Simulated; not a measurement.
Values are calculated unless marked as measured or tabulated.
Effect of the nuclear size on neutral radon, [Rn]. Level of theory: Dirac Kohn-Sham, BLYP, spin-unpolarised, spherical densities, finite nucleus; Fermi nuclear charge, rms radius 5.6915 fm (a radial shooting solver on a logarithmic mesh with Libxc functionals). The rms radius is varied about that value; shifts are against it.

rms radius (fm),total energy shift (eV),density at nucleus (e/bohr^3),1s1/2 shift (meV),2s1/2 shift (meV),5s1/2 shift (meV),5p1/2 shift (meV),6s1/2 shift (meV),6p1/2 shift (meV),6p3/2 shift (meV)
4.7069,-64.7,4.124e+06,-25500,-4030,-54.9,-0.305,-8.31,0.188,0.559
5.202,-33.0,3.929e+06,-13000,-2050,-27.9,-0.158,-4.23,0.096,0.285
5.6915,0,3.761e+06,0.000,0.000,0.000,0.000,0.000,0.000,0.000
6.1184,30.0,3.632e+06,11800,1870,25.4,0.149,3.85,-0.086,-0.259
6.6647,69.9,3.484e+06,27600,4360,59.3,0.354,8.98,-0.201,-0.605

Slopes of the eigenvalues against <r^2> in GHz/fm^2, as finite differences over the two radii next to the reference (eigenvalue slopes, not the field-shift constants of lines): 1s1/2 578000, 2s1/2 91400, 5s1/2 1240, 5p1/2 7.17, 6s1/2 188, 6p1/2 -4.24, 6p3/2 -12.7.

Timing: 5 timed runs behind this needed 0.24 to 0.25 s of wall time each (median 0.24 s), on one thread of Arm Neoverse N1. The hosts were shared with other jobs.
